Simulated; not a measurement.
All-electron atom: Rn2+ in [Hg] 6p4. All-electron calculation, non-relativistic Kohn-Sham, PBE, spin-polarised, spherical densities, point nucleus; open shells are filled with parallel spins first (spin-orbit coupling, left out, can overturn this in heavy ions); relativity is left out, which matters for an element this heavy. Program: a radial shooting solver on a logarithmic mesh with Libxc functionals.

Radial electron density D(r) = 4 pi r^2 rho(r):

r (bohr),D(r) (e/bohr),spin D(r)
0.001671,12.06,-0.0000236
0.002265,20.00,-0.0000325
0.003046,31.63,-0.0000310
0.004095,47.77,0.0000149
0.005549,68.47,0.000213
0.007461,89.62,0.000814
0.01011,106.2,0.00246
0.01359,111.2,0.00616
0.01842,105.6,0.0135
0.02477,103.5,0.0238
0.03357,121.8,0.0318
0.04514,150.6,0.0250
0.06117,154.7,0.00224
0.08224,134.9,0.00251
0.1115,140.8,0.0488
0.1499,147.8,0.0452
0.2015,107.4,-0.00304
0.2731,96.88,0.0889
0.3671,104.4,0.0760
0.4975,58.30,0.0183
0.6689,31.55,0.268
0.9066,27.05,0.0998
1.219,14.17,0.0748
1.652,6.303,0.919
2.221,3.833,1.21
3.01,1.422,0.542
4.047,0.2322,0.0922
5.484,0.01225,0.00477
7.374,0.0001740,0.0000592

D(r) has 4 maxima, at r = 0.0132, 0.0543, 0.137, 0.336 bohr, and minima at 0.0227, 0.0913, 0.244 bohr, inside which lie 1.93, 11.45, 30.67 electrons.

Timing: the calculation behind this took 0.28 s on one thread (processor not recorded).
